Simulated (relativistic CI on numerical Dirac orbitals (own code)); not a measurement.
Slater and spin-orbit integrals, Th LII

Computed by Dirac-Coulomb-Breit CI, separate exchange-only KLI orbitals for each configuration, QED by a radiative potential, unscaled Slater integrals (own radial code, finite nucleus).

Slater integrals F^k, G^k are unscaled and averaged over j, outside the closed core [Ar] 3d10; ζ comes from projecting the Hamiltonian with its Breit term on Σ l·s of the shell.

- 4s2.4p6.4d3: F^2(4d,4d) = 315430, F^4(4d,4d) = 215020, ζ(4d) = 169980 cm⁻¹; <r>(4d) = 0.316, <r^2>(4d) = 0.1143 (bohr units).
- 4s2.4p6.4d2.4f: F^2(4d,4d) = 315250, F^4(4d,4d) = 214890, ζ(4d) = 169800, F^2(4d,4f) = 319100, F^4(4d,4f) = 206830, G^1(4d,4f) = 309610, G^3(4d,4f) = 219050, G^5(4d,4f) = 162680, ζ(4f) = 34861 cm⁻¹; <r>(4d) = 0.3162, <r^2>(4d) = 0.1145, <r>(4f) = 0.2902, <r^2>(4f) = 0.09495 (bohr units).
- 4s2.4p5.4d4: ζ(4p) = 1.3964e+06, F^2(4d,4d) = 315370, F^4(4d,4d) = 214970, F^2(4p,4d) = 314700, G^1(4p,4d) = 387020, G^3(4p,4d) = 248540, ζ(4d) = 169480 cm⁻¹; <r>(4p) = 0.3166, <r^2>(4p) = 0.1138, <r>(4d) = 0.3161, <r^2>(4d) = 0.1144 (bohr units).

Give the Racah parameters of the d shell in 4s2.4p6.4d3.

B = F²/49 − 5F⁴/441 = 4000 cm⁻¹ and C = 35F⁴/441 = 17065 cm⁻¹.

Averages of the first 10 configurations, taken without configuration mixing, which lowers the lowest level and can move excited configurations by several eV; other configurations of the list can lie among them:

```tsv
Configuration	Parity	States	Average energy above the lowest level (eV)
4s2.4p6.4d3	even	120	98.2
4s2.4p6.4d2.4f	odd	630	395.4
4s2.4p5.4d4	odd	1260	446.9
4s.4p6.4d4	even	420	781.8
4s.4p6.4d3.4f	odd	3360	1076.1
4s2.4p6.4d2.5s	even	90	957.4
4s2.4p6.4d.4f.5s	odd	280	1253.7
4s2.4p6.4d2.5p	odd	270	1104.0
4s2.4p6.4d2.5d	even	450	1265.5
4s2.4p5.4d3.5s	odd	1440	1303.6
```

Cost: the run behind this needed 2.5 s (wall time) on one thread of AMD EPYC 7R43 (Zen 3). The host was shared with other jobs.
